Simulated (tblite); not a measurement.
Parent: `[CH3:1][N:2]([CH3:3])[SiH2:4][SH:5]` with C1–N2–Si4–S5 -172°, N2–Si4–S5–H 166°, C2H9NSSi.

The geometries are computed with GFN2-xTB (gas phase). One conformer each, not checked by frequencies here.

| coordinate of the parent | value |
| --- | --- |
| C1–N2 | 1.440 Å |
| N2–C3 | 1.443 Å |
| N2–Si4 | 1.706 Å |
| Si4–S5 | 2.149 Å |
| C1–N2–C3 | 112.6° |
| C1–N2–Si4 | 119.6° |
| C3–N2–Si4 | 124.8° |
| N2–Si4–S5 | 105.8° |

How does the shared frame change in `[CH3:1][N:2]([CH2:3][CH:4]1[CH2:5][CH2:6]1)[SiH2:7][SH:8]` with C1–N2–C3–C4 -78°, N2–C3–C4–C5 -86°, C1–N2–Si7–S8 -32°, N2–Si7–S8–H 87°, C5H13NSSi? Atoms pair as C1 = C3, N2 = N2, C3 = C1, Si4 = Si7, S5 = S8 (parent first).

| parent | relative | value in the relative | change |
| --- | --- | --- | --- |
| C1–N2 | C3–N2 | 1.447 Å | +0.007 |
| N2–C3 | N2–C1 | 1.446 Å | +0.003 |
| N2–Si4 | N2–Si7 | 1.712 Å | +0.006 |
| Si4–S5 | Si7–S8 | 2.152 Å | +0.003 |
| C1–N2–C3 | C3–N2–C1 | 114.5° | +1.9 |
| C1–N2–Si4 | C3–N2–Si7 | 118.7° | -0.9 |
| C3–N2–Si4 | C1–N2–Si7 | 123.9° | -0.9 |
| N2–Si4–S5 | N2–Si7–S8 | 108.8° | +3.0 |

Of the parent's bonds, C1–N2 and N2–Si4 change most and about equally (+0.006 to +0.007 Å). Bonds of the relative outside the shared frame: C3–C4 1.512, C4–C5 1.498, C5–C6 1.498, C4–C6 1.499 Å. Point group C1 → C1.

How does the shared frame change in `[CH3:1][N:2]([CH2:3][CH2:4][SiH3:5])[SiH2:6][SH:7]` with C1–N2–C3–C4 74°, N2–C3–C4–Si5 176°, C1–N2–Si6–S7 166°, N2–Si6–S7–H -59°, C3H13NSSi2? Atoms pair as C1 = C1, N2 = N2, C3 = C3, Si4 = Si6, S5 = S7 (parent first).

| parent | relative | value in the relative | change |
| --- | --- | --- | --- |
| C1–N2 | C1–N2 | 1.443 Å | +0.003 |
| N2–C3 | N2–C3 | 1.450 Å | +0.007 |
| N2–Si4 | N2–Si6 | 1.714 Å | +0.008 |
| Si4–S5 | Si6–S7 | 2.149 Å | 0.000 |
| C1–N2–C3 | C1–N2–C3 | 114.2° | +1.6 |
| C1–N2–Si4 | C1–N2–Si6 | 118.8° | -0.8 |
| C3–N2–Si4 | C3–N2–Si6 | 122.0° | -2.8 |
| N2–Si4–S5 | N2–Si6–S7 | 108.5° | +2.7 |

Of the parent's bonds, N2–C3 and N2–Si4 change most and about equally (+0.007 to +0.008 Å). Bonds of the relative outside the shared frame: C3–C4 1.526, C4–Si5 1.900 Å. Point group C1 → C1.

How does the shared frame change in `[CH3:1]/[N:2]=[CH:3]\[CH2:4][N:5]([CH3:6])[SiH2:7][SH:8]` with N2–C3–C4–N5 160°, C3–C4–N5–C6 -72°, C4–N5–Si7–S8 -166°, N5–Si7–S8–H 57°, C4H12N2SSi? Atoms pair as C1 = C4, N2 = N5, C3 = C6, Si4 = Si7, S5 = S8 (parent first).

```tsv
parent	relative	value in the relative	change
C1–N2	C4–N5	1.443 Å	+0.003
N2–C3	N5–C6	1.446 Å	+0.003
N2–Si4	N5–Si7	1.712 Å	+0.006
Si4–S5	Si7–S8	2.147 Å	-0.002
C1–N2–C3	C4–N5–C6	112.5°	-0.1
C1–N2–Si4	C4–N5–Si7	120.3°	+0.7
C3–N2–Si4	C6–N5–Si7	124.3°	-0.5
N2–Si4–S5	N5–Si7–S8	108.2°	+2.4
```

Of the parent's bonds, N2–Si4 changes most (+0.006 Å). Bonds of the relative outside the shared frame: C1–N2 1.431, N2=C3 1.253, C3–C4 1.510 Å. Point group C1 → C1.

How does the shared frame change in `[CH3:1][N:2]([CH2:3][CH2:4][C:5]#[N:6])[SiH2:7][SH:8]` with C1–N2–C3–C4 79°, N2–C3–C4–C5 -177°, C1–N2–Si7–S8 177°, N2–Si7–S8–H -173°, C4H10N2SSi? Atoms pair as C1 = C1, N2 = N2, C3 = C3, Si4 = Si7, S5 = S8 (parent first).

```csv
parent,relative,value in the relative,change
C1–N2,C1–N2,1.442 Å,+0.002
N2–C3,N2–C3,1.440 Å,-0.003
N2–Si4,N2–Si7,1.712 Å,+0.006
Si4–S5,Si7–S8,2.147 Å,-0.002
C1–N2–C3,C1–N2–C3,114.8°,+2.2
C1–N2–Si4,C1–N2–Si7,118.6°,-1.0
C3–N2–Si4,C3–N2–Si7,123.6°,-1.2
N2–Si4–S5,N2–Si7–S8,105.4°,-0.4
```

Of the parent's bonds, N2–Si4 changes most (+0.006 Å). Bonds of the relative outside the shared frame: C3–C4 1.543, C4–C5 1.438, C5≡N6 1.143 Å. Point group C1 → C1.

How does the shared frame change in `[CH3:1][C:2]#[C:3][CH2:4][N:5]([CH3:6])[SiH2:7][SH:8]` with C3–C4–N5–C6 69°, C4–N5–Si7–S8 -171°, N5–Si7–S8–H 165°, C5H11NSSi? Atoms pair as C1 = C4, N2 = N5, C3 = C6, Si4 = Si7, S5 = S8 (parent first).

```csv
parent,relative,value in the relative,change
C1–N2,C4–N5,1.450 Å,+0.010
N2–C3,N5–C6,1.445 Å,+0.002
N2–Si4,N5–Si7,1.707 Å,+0.001
Si4–S5,Si7–S8,2.151 Å,+0.002
C1–N2–C3,C4–N5–C6,113.1°,+0.5
C1–N2–Si4,C4–N5–Si7,118.5°,-1.1
C3–N2–Si4,C6–N5–Si7,123.9°,-0.9
N2–Si4–S5,N5–Si7–S8,105.5°,-0.3
```

Of the parent's bonds, C1–N2 changes most (+0.010 Å). Bonds of the relative outside the shared frame: C1–C2 1.447, C2≡C3 1.199, C3–C4 1.454 Å. Point group C1 → C1.

Cost: 6 timed runs behind this (GFN2-xTB geometry optimisation; inputs of 14 to 21 atoms) needed 1.3 to 8.2 s of wall time each (median 5.1 s), on one thread of Intel Xeon at 2.5 GHz. The hosts were shared, so the times are rough.
